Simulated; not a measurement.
Consider the formal exchange of groups at the Sb–H bond: `[NH2][SbH2]` + `COC=C=N` → `[CH3][SbH][NH2]` + `N=C=CO`.

Isolated molecules relaxed with PBE0-D4/def2-TZVP; ΔE leaves out vibrations. CCSD(T)/CBS is the MP2 limit (def2-TZVPP, def2-QZVPP) plus CCSD(T) − MP2 in def2-TZVPP, frozen cores. DFT in def2-TZVPP. def2 core potentials past Kr. For Sb outer-core shells are correlated without core-valence functions, which leaves a few kJ/mol of doubt a bond. Each species was taken in one conformer, which may not be the lowest.

`[NH2][SbH2]`:

Cartesian coordinates in Å:
```
N 0.343 -0.501 -0.862
Sb -0.356 -0.387 1.047
H 0.432 0.396 -1.321
H 1.244 -0.961 -0.894
H 0.200 1.191 1.461
H -1.863 0.263 0.568
```

`COC=C=N`:

Cartesian coordinates in Å:
```
C 1.006 0.693 -1.254
O -0.286 0.578 -0.695
C -0.433 -0.554 0.063
C -0.824 -0.495 1.313
N -1.101 -0.461 2.502
H 1.002 1.588 -1.875
H 1.768 0.789 -0.473
H 1.245 -0.177 -1.878
H -0.275 -1.519 -0.412
H -2.100 -0.441 2.710
```

`[CH3][SbH][NH2]`:

Cartesian coordinates in Å:
```
C 0.059 -0.670 -1.261
Sb 1.091 -0.127 0.543
N -0.625 0.236 1.582
H -0.379 -1.659 -1.127
H 0.760 -0.694 -2.096
H -0.731 0.051 -1.471
H 1.398 1.475 -0.022
H -1.122 1.063 1.278
H -0.452 0.324 2.575
```

`N=C=CO`:

Cartesian coordinates in Å:
```
N -0.500 0.935 1.469
C -0.190 0.140 0.586
C 0.321 -0.680 -0.299
O 0.687 -0.357 -1.582
H -1.506 1.092 1.553
H 0.440 -1.728 -0.061
H 0.748 0.598 -1.665
```

(1) Is it downhill or uphill in electronic energy at CCSD(T)/CBS, and by how much? (Estimate.)

(2) What do these levels give: LDA (SPW92), BLYP, HF/def2-TZVPP, SCS-MP2/def2-TZVPP, CCSD(T)/def2-TZVPP, HF/def2-QZVPP? (Estimate.)

Largest T1 diagnostic among the species: 0.014.

## Answers

(1) Computed: Downhill: ΔE = -74.0 kJ/mol.

(2) The program gave: LDA (SPW92) -60.5, BLYP -59.9, HF/def2-TZVPP -48.6, SCS-MP2/def2-TZVPP -67.9, CCSD(T)/def2-TZVPP -66.5, HF/def2-QZVPP -49.1 kJ/mol.

In def2-TZVPP, CCSD(T) changes the Hartree–Fock value by −18.0 kJ/mol (the triples alone add −2.1 kJ/mol) and MP2 changes it by −26.5 kJ/mol. Leaving LDA and LC-ωPBE aside and taking each functional with its dispersion term where it has one, the values, not all of them listed here, spread over 10.3 kJ/mol, from PBE-QIDH to CAM-B3LYP-D4. LDA lies +5.0 kJ/mol from PBE without D4. From BLYP to BHLYP (50 % exact exchange), in def2-TZVPP and without D4, ΔE moves by +3.4 kJ/mol.

Wall times of runs on species here (6 to 10 atoms): PBE0-D4/def2-TZVPP single point (4 runs), 1.1 to 3.2 s each; LC-wPBE/def2-TZVPP single point (4 runs), 1.2 to 3 s each; B3LYP-D4/def2-TZVPP single point (4 runs), 1.6 to 4.9 s each; MP2/def2-QZVPP single point (4 runs), 8 to 22 s each; CCSD(T)/def2-TZVPP single point (4 runs), 15 s to 2.1 min each; PBE0-D4/def2-TZVP vibrational analysis (4 runs), 32 s to 2.1 min each. They ran on 2 threads of various AMD EPYC, Arm Neoverse and Intel Xeon processors. The hosts were shared, and the program was a development build.
